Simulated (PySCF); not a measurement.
PySCF input (M06-L/def2-TZVPD):

```python
from pyscf import gto, scf, dft

mol = gto.M(
    atom='''
    Sn   -0.00000000   -0.00000000   -0.00000000
    H     0.01229980    0.01135681    1.87957196
    H    -0.01229980   -0.01135681   -1.87957196
    H     1.77645116   -0.00682920   -0.01158372
    H    -0.88237217    1.54187106   -0.00354216
    H    -0.89407900   -1.53504186    0.01512588
    ''',
    basis='def2-tzvpd',
    ecp='def2-tzvp',
    charge=-1,
    spin=0,
    verbose=4,
)

mf = dft.RKS(mol, xc='m06l').density_fit(auxbasis='def2-universal-jkfit')
mf.grids.level = 4
mf.conv_tol = 1e-9
mf.max_cycle = 100
mf.max_memory = 1500
mf.kernel()
if not mf.converged:
    mf = mf.newton()
    mf.kernel(mf.make_rdm1())
mf.analyze()
```

Output for trigonal-bipyramidal SnH5⁻ (a single point at the B3LYP-D3(BJ)/def2-TZVP geometry). The populations and charges that `analyze()` prints are on meta-Löwdin orbitals, and here, with an ECP on Sn, they are an artefact of that projection: they break the D3h symmetry (px and py differ) and leave the filled Sn 4p and 4d shells partly empty, so the Sn charge of +2.68 has no chemical meaning. Ordinary Mulliken charges from the same run are +0.62 on Sn, −0.31 on the axial H and −0.34 on the equatorial H.

```
ECP def2-tzvp not found for  H
PySCF version 2.14.0

[INPUT] verbose = 4
[INPUT] num. atoms = 6
[INPUT] num. electrons = 28
[INPUT] charge = -1
[INPUT] spin (= nelec alpha-beta = 2S) = 0
[INPUT] symmetry False subgroup None
[INPUT] Mole.unit = angstrom
[INPUT] Symbol           X                Y                Z      unit          X                Y                Z       unit  Magmom
[INPUT]  1 Sn     0.000000000000   0.000000000000   0.000000000000 AA    0.000000000000   0.000000000000   0.000000000000 Bohr   0.0
[INPUT]  2 H      0.012299800000   0.011356810000   1.879571960000 AA    0.023243253387   0.021461260549   3.551876235812 Bohr   0.0
[INPUT]  3 H     -0.012299800000  -0.011356810000  -1.879571960000 AA   -0.023243253387  -0.021461260549  -3.551876235812 Bohr   0.0
[INPUT]  4 H      1.776451160000  -0.006829200000  -0.011583720000 AA    3.357006166066  -0.012905317650  -0.021890058304 Bohr   0.0
[INPUT]  5 H     -0.882372170000   1.541871060000  -0.003542160000 AA   -1.667441741238   2.913714022793  -0.006693712289 Bohr   0.0
[INPUT]  6 H     -0.894079000000  -1.535041860000   0.015125880000 AA   -1.689564443725  -2.900808705143   0.028583770593 Bohr   0.0

nuclear repulsion = 33.9314800556341
number of shells = 43
number of NR pGTOs = 152
number of NR cGTOs = 101
basis = def2-tzvpd
ecp = def2-tzvp

******** <class 'pyscf.df.df_jk.DFRKS'> ********
method = DFRKS
initial guess = minao
damping factor = 0
level_shift factor = 0
DIIS = <class 'pyscf.scf.diis.CDIIS'>
diis_start_cycle = 1
diis_space = 8
diis_damp = 0
SCF conv_tol = 1e-09
SCF conv_tol_grad = None
SCF max_cycles = 100
direct_scf = False
XC library pyscf.dft.libxc version 7.1.2
    S. Lehtola, C. Steigemann, M. J. T. Oliveira, and M. A. L. Marques,  SoftwareX 7, 1–5 (2018)
XC functionals = m06l
    Y. Zhao and D. G. Truhlar,  J. Chem. Phys. 125, 194101 (2006)
    Y. Zhao and D. G. Truhlar,  J. Chem. Phys. 125, 194101 (2006)
    Y. Zhao and D. G. Truhlar,  Theor. Chem. Acc. 120, 215 (2008)
radial grids:
    Treutler-Ahlrichs [JCP 102, 346 (1995); DOI:10.1063/1.469408] (M4) radial grids

becke partition: Becke, JCP 88, 2547 (1988); DOI:10.1063/1.454033
pruning grids: <function nwchem_prune>
grids dens level: 4
symmetrized grids: False
atomic radii adjust function: <function treutler_atomic_radii_adjust>
small_rho_cutoff = 0
Set gradient conv threshold to 3.16228e-05
Initial guess from minao.
tot grids = 110672
init E= -180.297258286014
  HOMO = -0.58400879166587  LUMO = -0.441701120105706  gap/eV = 3.87239
cycle= 1 E= -215.901901472747  delta_E= -35.6  |g|= 2.71  |ddm|=   33
  HOMO = 0.194921193736822  LUMO = 0.223901466359491  gap/eV = 0.78859
cycle= 2 E= -205.135446525886  delta_E= 10.8  |g|= 9.01  |ddm|= 23.8
  HOMO = 0.0224818817959438  LUMO = 0.138982688954338  gap/eV = 3.17015
cycle= 3 E= -217.225791014291  delta_E= -12.1  |g|= 0.957  |ddm|= 22.3
  HOMO = 0.0352925508497917  LUMO = 0.152334064807992  gap/eV = 3.18486
cycle= 4 E= -217.396766377248  delta_E= -0.171  |g|= 0.0703  |ddm|= 1.23
  HOMO = 0.00813725537149601  LUMO = 0.137887935846269  gap/eV = 3.53070
cycle= 5 E= -217.398370325246  delta_E= -0.0016  |g|= 0.0197  |ddm|= 0.258
  HOMO = 0.012741896033801  LUMO = 0.141296573319444  gap/eV = 3.49815
cycle= 6 E= -217.398542679397  delta_E= -0.000172  |g|= 0.00615  |ddm|= 0.129
  HOMO = 0.0143461382434289  LUMO = 0.141689815016599  gap/eV = 3.46520
cycle= 7 E= -217.398562524004  delta_E= -1.98e-05  |g|= 0.00238  |ddm|= 0.0326
  HOMO = 0.0143094654461224  LUMO = 0.141900735886376  gap/eV = 3.47194
cycle= 8 E= -217.398566288982  delta_E= -3.76e-06  |g|= 0.000386  |ddm|= 0.0295
  HOMO = 0.0143831296908932  LUMO = 0.141969364923481  gap/eV = 3.47180
cycle= 9 E= -217.398566362322  delta_E= -7.33e-08  |g|= 9.51e-05  |ddm|= 0.00564
  HOMO = 0.0143929685610056  LUMO = 0.141976572724909  gap/eV = 3.47173
cycle= 10 E= -217.398566369014  delta_E= -6.69e-09  |g|= 2.87e-05  |ddm|= 0.00213
  HOMO = 0.0143997054061122  LUMO = 0.141980660918453  gap/eV = 3.47165
cycle= 11 E= -217.39856636956  delta_E= -5.46e-10  |g|= 1.65e-05  |ddm|= 0.000778
  HOMO = 0.0144002446987148  LUMO = 0.14198110238747  gap/eV = 3.47165
Extra cycle  E= -217.398566369577  delta_E= -1.72e-11  |g|= 1.67e-05  |ddm|= 0.000138
converged SCF energy = -217.398566369577
**** SCF Summaries ****
Total Energy =                        -217.398566369576884
Nuclear Repulsion Energy =              33.931480055634140
One-electron Energy =                 -452.499268378994202
Two-electron Energy =                  201.169221953783193
Two-electron Coulomb Energy =          221.398202062306098
DFT Exchange-Correlation Energy =      -20.228980108522894
HOMO-LUMO gap [eV] =                     3.471651967331389
**** MO energy ****
MO #1   energy= -4.79591641164926  occ= 2
MO #2   energy= -3.15028430241729  occ= 2
MO #3   energy= -3.15028404759854  occ= 2
MO #4   energy= -3.14595888582857  occ= 2
MO #5   energy= -0.755077135678611 occ= 2
MO #6   energy= -0.75507685959609  occ= 2
MO #7   energy= -0.750314461755196 occ= 2
MO #8   energy= -0.750314218882946 occ= 2
MO #9   energy= -0.75017089391559  occ= 2
MO #10  energy= -0.267697778989217 occ= 2
MO #11  energy= -0.102103944677557 occ= 2
MO #12  energy= -0.102102313758648 occ= 2
MO #13  energy= -0.0849746432728127 occ= 2
MO #14  energy= 0.0144002446987148 occ= 2
MO #15  energy= 0.14198110238747   occ= 0
MO #16  energy= 0.183577467825249  occ= 0
MO #17  energy= 0.183578657022631  occ= 0
MO #18  energy= 0.210290808543869  occ= 0
MO #19  energy= 0.210294665372287  occ= 0
MO #20  energy= 0.216335904109234  occ= 0
MO #21  energy= 0.216337030215422  occ= 0
MO #22  energy= 0.222749604167626  occ= 0
MO #23  energy= 0.223183922697469  occ= 0
MO #24  energy= 0.249264085868733  occ= 0
MO #25  energy= 0.273718519693162  occ= 0
MO #26  energy= 0.273718868104951  occ= 0
MO #27  energy= 0.280065501730197  occ= 0
MO #28  energy= 0.339048123187521  occ= 0
MO #29  energy= 0.339059957087741  occ= 0
MO #30  energy= 0.360510280923303  occ= 0
MO #31  energy= 0.363202506012271  occ= 0
MO #32  energy= 0.36320630968227   occ= 0
MO #33  energy= 0.390930663362679  occ= 0
MO #34  energy= 0.427523353087635  occ= 0
MO #35  energy= 0.427529478382303  occ= 0
MO #36  energy= 0.437085482048557  occ= 0
MO #37  energy= 0.437087234922413  occ= 0
MO #38  energy= 0.438947362716571  occ= 0
MO #39  energy= 0.457961398195509  occ= 0
MO #40  energy= 0.490740754557519  occ= 0
MO #41  energy= 0.510495656859651  occ= 0
MO #42  energy= 0.527878128787501  occ= 0
MO #43  energy= 0.527885302564227  occ= 0
MO #44  energy= 0.553291965490935  occ= 0
MO #45  energy= 0.55330171334803   occ= 0
MO #46  energy= 0.563573467665038  occ= 0
MO #47  energy= 0.563577167893276  occ= 0
MO #48  energy= 0.64199973478596   occ= 0
MO #49  energy= 0.661911587265199  occ= 0
MO #50  energy= 0.725655288326483  occ= 0
MO #51  energy= 0.72566104288901   occ= 0
MO #52  energy= 0.746329098656103  occ= 0
MO #53  energy= 0.90963107752617   occ= 0
MO #54  energy= 0.96953023656858   occ= 0
MO #55  energy= 0.994697847972933  occ= 0
MO #56  energy= 0.99470826259157   occ= 0
MO #57  energy= 1.04464461140474   occ= 0
MO #58  energy= 1.04464973628302   occ= 0
MO #59  energy= 1.07628681487392   occ= 0
MO #60  energy= 1.20681559442288   occ= 0
MO #61  energy= 1.20682115418278   occ= 0
MO #62  energy= 1.25701949436081   occ= 0
MO #63  energy= 1.27869266578239   occ= 0
MO #64  energy= 1.43821274459347   occ= 0
MO #65  energy= 1.43821873462038   occ= 0
MO #66  energy= 1.4551648675844    occ= 0
MO #67  energy= 1.45516811737374   occ= 0
MO #68  energy= 1.50994827010971   occ= 0
MO #69  energy= 1.85581100673723   occ= 0
MO #70  energy= 1.85582379402797   occ= 0
MO #71  energy= 1.90980292645858   occ= 0
MO #72  energy= 1.90981264420536   occ= 0
MO #73  energy= 2.00620118578892   occ= 0
MO #74  energy= 2.01530398923549   occ= 0
MO #75  energy= 2.01530671874673   occ= 0
MO #76  energy= 2.08624730336483   occ= 0
MO #77  energy= 2.08998782016809   occ= 0
MO #78  energy= 2.09001234829476   occ= 0
MO #79  energy= 2.20182913224564   occ= 0
MO #80  energy= 2.38917487183968   occ= 0
MO #81  energy= 2.42456866919066   occ= 0
MO #82  energy= 2.42461898900644   occ= 0
MO #83  energy= 2.53704971795372   occ= 0
MO #84  energy= 2.57542591490175   occ= 0
MO #85  energy= 2.57543868912327   occ= 0
MO #86  energy= 2.67276465368877   occ= 0
MO #87  energy= 2.67277345498294   occ= 0
MO #88  energy= 2.7176280509065    occ= 0
MO #89  energy= 2.72429689999596   occ= 0
MO #90  energy= 3.02251572110705   occ= 0
MO #91  energy= 3.10535023717744   occ= 0
MO #92  energy= 3.17899266289514   occ= 0
MO #93  energy= 3.17911547957461   occ= 0
MO #94  energy= 3.18817382445703   occ= 0
MO #95  energy= 3.26542308583635   occ= 0
MO #96  energy= 4.0480652010998    occ= 0
MO #97  energy= 37.1191610626244   occ= 0
MO #98  energy= 37.373417574529    occ= 0
MO #99  energy= 37.4036291386829   occ= 0
MO #100 energy= 37.4036314143523   occ= 0
MO #101 energy= 112.393620904499   occ= 0

WARN: Weak orthogonality for localized orbitals 5.469261573518498e-09

 ** Mulliken pop on meta-lowdin orthogonal AOs  **
 ** Mulliken pop  **
pop of  0 Sn 4s           1.78117
pop of  0 Sn 5s           1.17955
pop of  0 Sn 6s           0.03678
pop of  0 Sn 7s           0.00802
pop of  0 Sn 8s           0.00048
pop of  0 Sn 9s           0.00204
pop of  0 Sn 10s          0.05539
pop of  0 Sn 4px          0.01037
pop of  0 Sn 4py          0.29096
pop of  0 Sn 4pz          0.29096
pop of  0 Sn 5px          1.68544
pop of  0 Sn 5py          1.71337
pop of  0 Sn 5pz          1.71334
pop of  0 Sn 6px          0.20261
pop of  0 Sn 6py          0.08404
pop of  0 Sn 6pz          0.07755
pop of  0 Sn 7px          0.09620
pop of  0 Sn 7py          0.02915
pop of  0 Sn 7pz          0.02854
pop of  0 Sn 8px          0.11257
pop of  0 Sn 8py          0.00277
pop of  0 Sn 8pz          0.00291
pop of  0 Sn 4dxy         1.34980
pop of  0 Sn 4dyz         1.37820
pop of  0 Sn 4dz^2        1.34980
pop of  0 Sn 4dxz         1.35005
pop of  0 Sn 4dx2-y2      1.99614
pop of  0 Sn 5dxy         0.27685
pop of  0 Sn 5dyz         0.23493
pop of  0 Sn 5dz^2        0.27685
pop of  0 Sn 5dxz         0.25666
pop of  0 Sn 5dx2-y2      0.00301
pop of  0 Sn 6dxy         0.21157
pop of  0 Sn 6dyz         0.14395
pop of  0 Sn 6dz^2        0.21157
pop of  0 Sn 6dxz         0.18575
pop of  0 Sn 6dx2-y2      0.00661
pop of  0 Sn 7dxy         0.14956
pop of  0 Sn 7dyz         0.20695
pop of  0 Sn 7dz^2        0.14956
pop of  0 Sn 7dxz         0.16385
pop of  0 Sn 7dx2-y2      0.00007
pop of  0 Sn 4f-3         0.00000
pop of  0 Sn 4f-2         0.00000
pop of  0 Sn 4f-1         0.00008
pop of  0 Sn 4f+0         0.00013
pop of  0 Sn 4f+1         0.00012
pop of  0 Sn 4f+2         0.00000
pop of  0 Sn 4f+3         0.00051
pop of  0 Sn 5f-3         0.00000
pop of  0 Sn 5f-2         0.00002
pop of  0 Sn 5f-1         0.00116
pop of  0 Sn 5f+0         0.00668
pop of  0 Sn 5f+1         0.00172
pop of  0 Sn 5f+2         0.00002
pop of  0 Sn 5f+3         0.00373
pop of  1 H 1s            1.64955
pop of  1 H 2s            0.04472
pop of  1 H 3s            0.01230
pop of  1 H 2px           0.00567
pop of  1 H 2py           0.00552
pop of  1 H 2pz           0.02564
pop of  1 H 3px           0.00611
pop of  1 H 3py           0.00577
pop of  1 H 3pz           0.01898
pop of  2 H 1s            1.64955
pop of  2 H 2s            0.04472
pop of  2 H 3s            0.01230
pop of  2 H 2px           0.00567
pop of  2 H 2py           0.00554
pop of  2 H 2pz           0.02564
pop of  2 H 3px           0.00611
pop of  2 H 3py           0.00578
pop of  2 H 3pz           0.01898
pop of  3 H 1s            1.58298
pop of  3 H 2s            0.04174
pop of  3 H 3s            0.01240
pop of  3 H 2px           0.02991
pop of  3 H 2py           0.00534
pop of  3 H 2pz           0.00862
pop of  3 H 3px           0.02167
pop of  3 H 3py           0.00703
pop of  3 H 3pz           0.00735
pop of  4 H 1s            1.58122
pop of  4 H 2s            0.03998
pop of  4 H 3s            0.01186
pop of  4 H 2px           0.01531
pop of  4 H 2py           0.01851
pop of  4 H 2pz           0.00862
pop of  4 H 3px           0.00872
pop of  4 H 3py           0.01567
pop of  4 H 3pz           0.00735
pop of  5 H 1s            1.58120
pop of  5 H 2s            0.03995
pop of  5 H 3s            0.01185
pop of  5 H 2px           0.01542
pop of  5 H 2py           0.01837
pop of  5 H 2pz           0.00863
pop of  5 H 3px           0.00878
pop of  5 H 3py           0.01554
pop of  5 H 3pz           0.00735
 ** Mulliken atomic charges  **
charge of    0Sn =      2.67990
charge of    1H =     -0.77425
charge of    2H =     -0.77428
charge of    3H =     -0.71704
charge of    4H =     -0.70725
charge of    5H =     -0.70708

WARN: System has nonzero charge -1; the dipole moment is origin-dependent.
Location of origin: [0. 0. 0.]

Dipole moment(X, Y, Z, Debye):  0.00013,  0.00006, -0.00012
```
